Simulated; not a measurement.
Species: K I. Configuration: [Ar] 4s1. Calculated with a radial shooting solver on a logarithmic mesh with Libxc functionals: non-relativistic Kohn-Sham, LDA (Slater exchange, Perdew-Wang correlation), spin-polarised, spherical densities, point nucleus; open shells are filled with parallel spins first.

Local quantities along the radius. ELF = 1/(1 + alpha^2) is the electron localisation function; alpha = (tau - tau_W)/tau_unif compares the Pauli kinetic energy density with that of the uniform gas (summed over spins); 4 pi r^2 rho is in e/bohr; -r V(r) is the screened charge that the Kohn-Sham potential of spin up presents (atomic units); s = |grad rho|/(2 (3 pi^2)^(1/3) rho^(4/3)) is the reduced gradient.

r (bohr)	ELF	alpha	4 pi r^2 rho	-r V(r)	s
0.007209	1.000	0.01483	2.243	18.57	0.4063
0.008326	1.000	0.01571	2.868	18.50	0.4120
0.009615	1.000	0.01678	3.642	18.43	0.4185
0.0111	1.000	0.01812	4.591	18.34	0.4262
0.01282	1.000	0.01980	5.738	18.24	0.4352
0.01481	1.000	0.02194	7.099	18.12	0.4458
0.0171	0.999	0.02472	8.682	17.98	0.4583
0.01975	0.999	0.02836	10.48	17.83	0.4731
0.02281	0.999	0.03325	12.45	17.65	0.4905
0.02635	0.998	0.03996	14.55	17.45	0.5112
0.03043	0.998	0.04942	16.65	17.22	0.5358
0.03514	0.996	0.06313	18.63	16.96	0.5650
0.04026	0.993	0.08227	20.23	16.70	0.5974
0.0465	0.987	0.1133	21.47	16.38	0.6374
0.0537	0.974	0.1628	22.07	16.03	0.6832
0.06201	0.944	0.2444	21.93	15.64	0.7334
0.07162	0.873	0.3813	21.07	15.22	0.7829
0.08271	0.730	0.6076	19.65	14.75	0.8201
0.09552	0.524	0.9533	18.00	14.25	0.8228
0.1103	0.344	1.380	16.58	13.71	0.7622
0.1274	0.258	1.695	15.85	13.12	0.6277
0.1471	0.267	1.658	16.14	12.51	0.4616
0.1699	0.367	1.314	17.48	11.86	0.3384
0.1962	0.537	0.9294	19.51	11.18	0.2955
0.2266	0.699	0.6568	21.53	10.47	0.3196
0.2597	0.796	0.5065	22.65	9.784	0.3813
0.2999	0.845	0.4283	22.34	9.056	0.4743
0.3463	0.853	0.4144	20.21	8.335	0.5937
0.4	0.812	0.4805	16.60	7.630	0.7426
0.4619	0.660	0.7178	12.37	6.939	0.9132
0.5335	0.345	1.379	8.602	6.259	1.038
0.6161	0.133	2.553	6.154	5.595	0.9287
0.7115	0.118	2.738	5.288	4.965	0.5331
0.8217	0.297	1.538	5.617	4.370	0.2628
0.949	0.651	0.7328	6.353	3.800	0.2632
1.096	0.832	0.4491	6.735	3.252	0.3794
1.266	0.876	0.3756	6.366	2.744	0.5297
1.462	0.868	0.3899	5.304	2.293	0.7042
1.675	0.821	0.4669	3.976	1.929	0.9035
1.934	0.699	0.6564	2.606	1.608	1.167
2.234	0.455	1.095	1.537	1.344	1.483
2.58	0.199	2.009	0.8535	1.133	1.761
2.979	0.108	2.878	0.4947	0.9739	1.752
3.44	0.180	2.136	0.3405	0.8667	1.382
3.973	0.558	0.8902	0.2792	0.7962	1.109
4.589	0.922	0.2912	0.2393	0.7406	1.172
5.3	0.992	0.08930	0.1912	0.6833	1.482
6.12	0.999	0.02700	0.1342	0.6163	2.001
7.068	1.000	0.008057	0.08024	0.5375	2.808
8.163	1.000	0.002334	0.03993	0.4485	4.111
9.352	1.000	0.0006891	0.01714	0.3595	6.176
10.8	1.000	0.0001742	0.005635	0.2671	10.07
12.47	1.000	0.00003895	0.001453	0.1841	17.61
14.41	1.000	7.358e-06	0.0002871	0.1165	33.33

On this mesh the ELF has minima near r = 0.13, 0.71, 3.0 bohr, which separate the shells, and maxima near 0.35 (0.85), 1.3 (0.88).

The calculation behind this took 0.19 s on one thread of Arm Neoverse N1. The host was shared, so the time is rough.
